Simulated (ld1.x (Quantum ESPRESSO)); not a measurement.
## PBE RRKJ dataset for Ce, scalar-relativistic all-electron reference.

Input for ld1.x (Quantum ESPRESSO) 7.5:

```
&input
   title='Ce', zed=58., rel=1, dft='PBE', iswitch=3,
   config='[Xe] 4f1 5d1 6s0.5 6p0',
   nld=4, rlderiv=2.75, eminld=-11.0, emaxld=5.0, deld=0.04
 /
 &inputp
   pseudotype=2, tm=.false., lloc=2,
   nlcc=.true., rcore=1.15,
   file_pseudopw='Ce.UPF', file_wfcaegen='ae.wfc', file_wfcncgen='nc.wfc', file_beta='beta', file_chi='chi'
 /
4
5S  1  0   2.00   0.00  2.55  2.55  0.0
5P  2  1   6.00   0.00  2.40  2.40  0.0
4F  4  3   1.00   0.00  1.30  1.30  0.0
4D  3  2  10.00   0.00  1.10  1.10  0.0
 &test
   configts(1)='4d10 4f1 5s2 5p6 5d1 6s0.5 6p0'
 /
```

Command:

```bash
ld1.x < Ce.in > Ce.out
```

Output (shortened: banner, matrices, multipoles, cross overlaps and the repeated all-electron block are left out):

```
[... start of the log left out ...]
     s(5P/5P) =  1.000000  <r> =   1.7512  <r2> =    3.4676  r(max) =   1.5520
     s(4D/4D) =  1.000000  <r> =   0.7442  <r2> =    0.6421  r(max) =   0.6551
     s(4F/4F) =  1.000000  <r> =   1.0927  <r2> =    1.5681  r(max) =   0.7061
     s(5D/5D) =  1.000000  <r> =   2.6224  <r2> =    8.0150  r(max) =   2.0950
     s(6S/6S) =  1.000000  <r> =   3.8396  <r2> =   16.4826  r(max) =   3.4541
     s(6P/6P) =  1.000000  <r> =   4.7090  <r2> =   24.7821  r(max) =   4.2188

     ------------------------ End of All-electron run ------------------------

     --------------------- Generating NC pseudopotential ---------------------

      Generating local pot.: lloc=2, matching radius rcloc =   1.1000

      Computing core charge for nlcc:

       r > 1.16 : true rho core
       r < 1.16 : rho core = a sin(br)/r    a=   3.77  b=   2.37

      Integrated core pseudo-charge :   3.63

      Wfc   5S  rcut= 2.559  Estimated cut-off energy=       20.84 Ry
      This function has    0 nodes for 0 < r <    2.559

      Wfc   5P  rcut= 2.374  Estimated cut-off energy=       32.32 Ry
      This function has    0 nodes for 0 < r <    2.374

      Wfc   4F  rcut= 1.303  Estimated cut-off energy=      174.07 Ry
      This function has    0 nodes for 0 < r <    1.303
           3        1256        1255   100.94309976776991

 %%%%%%%%%%%%%%%%%%%%%%%%%%%%%%%%%%%%%%%%%%%%%%%%%%%%%%%%%%%%%%%%%%%%%%%%%%%%%%
     Error in routine compute_chi (1):
     n is too large
 %%%%%%%%%%%%%%%%%%%%%%%%%%%%%%%%%%%%%%%%%%%%%%%%%%%%%%%%%%%%%%%%%%%%%%%%%%%%%%

     stopping ...
```

The run stopped because near the origin the numerical χ = (ε − T − V_loc)φ did not join its small-r series within 0.05 bohr.

The run took about 0.17 s on one core of a shared server CPU.
